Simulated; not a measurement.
Harmonic frequencies (cm⁻¹) at PBE0-D4/def2-TZVP from the program: 93, 110, 127, 417, 429, 488, 543, 646, 691, 700, 760, 793, 852, 916, 1355, 1913, 1918, 1960, 1961, 3044, 3122.

Task: Which molecule is it?
A. `N=C=CC(=N)O`
B. `CSBS`
C. `[CH3][GaH][C](=N)F`
D. `[AlH2][CH2][GaH2]`

Result: D.

Wall-clock times of runs on species here: PBE0-D4/def2-TZVP vibrational analysis (4 runs), 59 s to 3.9 min each. They ran on 2 to 4 threads of various AMD EPYC and Intel Xeon processors, plus one NVIDIA H100 GPU for one of the runs. Shared hosts and GPUs; development build.
